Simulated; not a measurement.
Isolated molecules relaxed with PBE0-D4/def2-TZVP; ΔE leaves out vibrations. CCSD(T)/CBS is the MP2 limit (def2-TZVPP, def2-QZVPP) plus CCSD(T) − MP2 in def2-TZVPP, frozen cores. DFT in def2-TZVPP. B3LYP here is the variant with VWN-RPA as its local correlation; programs differ in this. One conformer a species, not always the lowest. Close contacts that the SMILES don't draw, and that count in the energies: H···B 1.31 Å in `B[Si](B)(C)[SiH3]`.

Consider the cleavage of the B–Si bond: `B[Si](B)(C)[SiH3]` + `CN[SiH2]F` → `BN(C)[SiH2]F` + `B[SiH](C)[SiH3]`.

| species | B3LYP-D4 energy (Eh) |
| --- | --- |
| `B[Si](B)(C)[SiH3]` | -672.87652 |
| `CN[SiH2]F` | -486.02254 |
| `BN(C)[SiH2]F` | -511.51509 |
| `B[SiH](C)[SiH3]` | -647.43338 |

Q: Work out ΔE.

A: ΔE = (-511.51509) + (-647.43338) − (-672.87652) − (-486.02254) = -0.04941 Eh = -1.34 eV. CCSD(T)/CBS gives -1.22 eV.

Largest T1 diagnostic among the species: 0.013.

In def2-TZVPP, CCSD(T) changes the Hartree–Fock value by +1.29 eV (the triples alone add +0.20 eV) and MP2 changes it by +1.47 eV. The D4 term adds +0.05 eV with B3LYP and +0.03 eV with PBE0; it sums over pairs of atoms, weighted by their polarisabilities, and B3LYP, whose exchange is more repulsive, gets the larger term.

Wall times of runs on species here (10 to 15 atoms): PBE0-D4/def2-TZVPP single point (4 runs), 2.9 to 4.8 s each; PBE0-D4/def2-TZVP vibrational analysis (3 runs), 2.6 to 3.2 min each. They ran on 2 to 4 threads of AMD EPYC 7R13 or Arm Neoverse V1 (where recorded). Some hosts were shared, so the times are rough. The program was a development build.
